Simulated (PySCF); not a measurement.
C₆H₆O, SMILES C(#C)C1=C(C)CO1. Coordinates come from a PBE-D3(BJ)/def2-SVP optimisation. The structure was generated by enumeration, and PubChem lists no compound with its InChIKey, so it may never have been made.

Give the equilibrium geometry at PBE-D3(BJ)/def2-SVP (PySCF confirms it by a frequency run) as Cartesian coordinates in Å, and its point group. (An estimate is asked for; the answer gives what the named calculation found.)

point group Cs.
```xyz
13

C     -0.3964    -2.8639     0.0000
C     -0.0813    -1.6781     0.0000
C      0.2616    -0.3080     0.0000
C     -0.3769     0.9028     0.0000
C     -1.7700     1.4035     0.0000
C      1.0036     1.5157     0.0000
O      1.5833     0.1638     0.0000
H     -0.6713    -3.9095     0.0000
H     -1.9877     2.0319     0.8916
H     -1.9877     2.0319    -0.8916
H     -2.4851     0.5576     0.0000
H      1.3110     2.0732     0.9109
H      1.3110     2.0732    -0.9109
```
Charge 0, spin multiplicity 1.
